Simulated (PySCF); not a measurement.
A series of related molecules.

All values: PBE0/pcSseg-1 (PySCF) at GFN2-xTB geometries, gas phase, one conformer each.

(1) Rank by the highest Hirshfeld charge on any atom, highest value first.
A. `CC(C)O[Si@@H](S)C#C[SiH3]`
B. `CC(C)O[Si](O)(O)C#C[SiH3]`
C. `C[C@@H]([SiH3])O[Si@H](O)C#C[SiH3]`

(2) Rank by the lowest Hirshfeld charge on any atom, highest value first.
A. `CC(C)O[Si@@H](S)C#C[SiH3]`
B. `CC(C)S[Si@H](O)C#C[SiH3]`
C. `CC(C)O[Si](O)(O)C#C[SiH3]`

(3) Rank by LUMO energy, highest first.
A. `CC(C)O[Si](O)(O)C#C[SiH3]`
B. `CCO[Si@@H](O)C#C[SiH3]`
C. `CC(C)S[Si@H](O)C#C[SiH3]`

## Answers

(1) B (+0.530 e), C (+0.476 e), A (+0.407 e).

(2) A (-0.210 e), B (-0.297 e), C (-0.312 e).

(3) A (-0.35 eV), B (-0.61 eV), C (-0.95 eV).

All values together:

```tsv
SMILES	change	formula	μ (D)	HOMO (eV)	LUMO (eV)	lowest IAO charge (e)	highest IAO charge (e)	lowest Hirshfeld charge (e)	highest Hirshfeld charge (e)
CC(C)O[Si@H](O)C#C[SiH3]	parent	C5H12O2Si2	2.10	-8.08	-0.62	-0.786 (O)	+1.349 (Si)	-0.306 (O)	+0.477 (Si)
CCO[Si@@H](O)C#C[SiH3]	terminal C group replaced by H	C4H10O2Si2	2.07	-8.18	-0.61	-0.786 (O)	+1.352 (Si)	-0.305 (O)	+0.477 (Si)
CC(C)S[Si@H](O)C#C[SiH3]	O replaced by S	C5H12OSSi2	2.06	-6.89	-0.95	-0.778 (O)	+1.087 (Si)	-0.297 (O)	+0.403 (Si)
CC(C)O[Si@@H](S)C#C[SiH3]	O replaced by S	C5H12OSSi2	2.99	-7.27	-0.95	-0.647 (O)	+1.086 (Si)	-0.210 (O)	+0.407 (Si)
CC(C)O[Si](O)(O)C#C[SiH3]	H on Si replaced by OH	C5H12O3Si2	0.87	-7.95	-0.35	-0.794 (O)	+1.603 (Si)	-0.312 (O)	+0.530 (Si)
C[C@@H]([SiH3])O[Si@H](O)C#C[SiH3]	C replaced by Si	C4H12O2Si3	1.73	-7.73	-0.66	-0.784 (O)	+1.347 (Si)	-0.304 (O)	+0.476 (Si)
```

Conformers: `[CH3:1][CH:2]([CH3:3])[O:4][Si@H:5]([OH:6])[C:7]#[C:8][SiH3:9]` with C1–C2–O4–Si5 -95°, C2–O4–Si5–O6 174°, O4–Si5–O6–H -33°; `[CH3:1][CH2:2][O:3][Si@@H:4]([OH:5])[C:6]#[C:7][SiH3:8]` with C1–C2–O3–Si4 161°, C2–O3–Si4–O5 -176°, O3–Si4–O5–H 34°; `[CH3:1][CH:2]([CH3:3])[S:4][Si@H:5]([OH:6])[C:7]#[C:8][SiH3:9]` with C1–C2–S4–Si5 -154°, C2–S4–Si5–O6 173°, S4–Si5–O6–H -34°; `[CH3:1][CH:2]([CH3:3])[O:4][Si@@H:5]([SH:6])[C:7]#[C:8][SiH3:9]` with C1–C2–O4–Si5 86°, C2–O4–Si5–S6 -176°, O4–Si5–S6–H 9°; `[CH3:1][CH:2]([CH3:3])[O:4][Si:5]([OH:6])([OH:7])[C:8]#[C:9][SiH3:10]` with C1–C2–O4–Si5 69°, C2–O4–Si5–O6 165°, O4–Si5–O6–H 42°, O4–Si5–O7–H 160°; `[CH3:1][C@@H:2]([SiH3:3])[O:4][Si@H:5]([OH:6])[C:7]#[C:8][SiH3:9]` with C1–C2–O4–Si5 117°, C2–O4–Si5–O6 176°, O4–Si5–O6–H -36°.

Give the shifts from the parent, `CC(C)O[Si@H](O)C#C[SiH3]`.

```tsv
SMILES	change in μ (D)	change in HOMO (eV)	change in LUMO (eV)
CCO[Si@@H](O)C#C[SiH3]	-0.03	-0.10	+0.01
CC(C)S[Si@H](O)C#C[SiH3]	-0.04	+1.19	-0.33
CC(C)O[Si@@H](S)C#C[SiH3]	+0.89	+0.81	-0.33
CC(C)O[Si](O)(O)C#C[SiH3]	-1.23	+0.13	+0.27
C[C@@H]([SiH3])O[Si@H](O)C#C[SiH3]	-0.37	+0.35	-0.04
```

Cost: 6 timed runs behind this (PBE0/pcSseg-1 NMR shielding; inputs of 18 to 22 atoms) took 55 s to 2 min of wall time each (median 87 s), on one thread of Arm Neoverse N1 or Arm Neoverse V1. The hosts were shared, so the times are rough.
